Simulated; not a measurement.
Start from `C#C[SiH](F)F` and change one atom or group to get `C#C[SiH](O)F`.

PBE0-D4/def2-TZVP geometries, multiplicity 1. Each molecule was computed in one conformer, which needn't be the lowest.

```json
{"property": "HOMO–LUMO gap (PBE/def2-TZVPP) / eV", "`C#C[SiH](F)F`": "6.01"}
{"property": "zero-point energy (PBE0-D4/def2-TZVP) / kJ/mol", "`C#C[SiH](F)F`": "90.0"}
{"property": "HOMO–LUMO gap (B3LYP/def2-TZVPP) / eV", "`C#C[SiH](F)F`": "7.73"}
{"property": "size of the dipole moment (ωB97M-V/def2-TZVPP) / D", "`C#C[SiH](F)F`": "2.16"}
{"property": "HOMO–LUMO gap (PBE0/def2-TZVPP) / eV", "`C#C[SiH](F)F`": "8.21"}
{"property": "ideal-gas entropy at 298 K and 1 bar (rigid rotor, harmonic PBE0-D4/def2-TZVP) / J/(mol·K)", "`C#C[SiH](F)F`": "318"}
```

What does the change do to each property? (Best estimate.)

The program gave:
```json
{"property": "HOMO–LUMO gap (PBE/def2-TZVPP) / eV", "`C#C[SiH](O)F`": "5.96", "shift": "-0.05"}
{"property": "zero-point energy (PBE0-D4/def2-TZVP) / kJ/mol", "`C#C[SiH](O)F`": "119.6", "shift": "29.6"}
{"property": "HOMO–LUMO gap (B3LYP/def2-TZVPP) / eV", "`C#C[SiH](O)F`": "7.69", "shift": "-0.04"}
{"property": "size of the dipole moment (ωB97M-V/def2-TZVPP) / D", "`C#C[SiH](O)F`": "2.26", "shift": "0.10"}
{"property": "HOMO–LUMO gap (PBE0/def2-TZVPP) / eV", "`C#C[SiH](O)F`": "8.18", "shift": "-0.03"}
{"property": "ideal-gas entropy at 298 K and 1 bar (rigid rotor, harmonic PBE0-D4/def2-TZVP) / J/(mol·K)", "`C#C[SiH](O)F`": "327", "shift": "9"}
```

The zero-point energy changes by 29.6 kJ/mol with +3 modes. Dipoles are sizes alone; their direction can turn.

B3LYP here is the variant with VWN-RPA as its local correlation; programs differ in this.

Positive LUMOs are unbound, so they and the gaps depend on the basis.

Wall-clock times of runs on species here (7 to 8 atoms): PBE0-D4/def2-TZVPP single point (2 runs), 2.7 to 3.4 s each; B97M-V/def2-TZVPP single point (2 runs), 8.5 to 11 s each; wB97M-V/def2-TZVPP single point (2 runs), 11 to 14 s each; PBE0-D4/def2-TZVP relaxation (2 runs), 23 to 39 s each; PBE0-D4/def2-TZVP vibrational analysis (2 runs), 67 s to 2.5 min each. They ran on 2 threads of Arm Neoverse V1 (where recorded). Some hosts were shared, and the program was a development build.
